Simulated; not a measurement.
## Vertical ionisation from total energies

System: BrCs, singlet, geometry from GFN2-xTB (such geometries of metal compounds can be far from the true shape) (core potentials on Cs). Level: the program with B3LYP/def2-SV(P). Sums are taken with unrounded values, so a last digit can differ.

Total energies at one geometry, open shells unrestricted:

| state | E (Eh) |
|---|---|
| charge +0, multiplicity 1 | -2594.11663 |
| charge +1, multiplicity 2 | -2593.82015 |
| charge +0, multiplicity 3 | -2593.95869 |

### Question
Work out the vertical ionisation energy, the singlet-triplet gap.

### Answer
IP = E(+1) - E(0) = 0.29649 Eh × 27.2114 eV/Eh = 8.07 eV. The triplet lies 0.15794 Eh = 4.30 eV above the singlet. All are values of this method in this basis, for the states on which the SCF converged; none is measured.
